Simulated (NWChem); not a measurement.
```
                    SMILES           formula  geometry optimised at
-  -----------------------  ----------------  ---------------------
A           N1=COC[Si@H]1F         C2H4FNOSi          PBE0/def2-SVP
B          [CH3][Ge][SiH3]  CH6GeSi, singlet    PBE-D3(BJ)/def2-SVP
C             FC1=C(Cl)CC1           C4H4ClF    PBE-D3(BJ)/def2-SVP
D  [OH][W](=[S])(=[S])[Cl]           WHS2OCl          PBE0/def2-SVP
```

Question: Rank by dipole moment, lowest first, as NWChem gives it at B3LYP/def2-SVP; def2 core potentials past Kr. Flexible species stand in one conformer each, which need not be the lowest.

Answer: B (1.14 D), C (1.99 D), A (2.31 D), D (2.69 D)
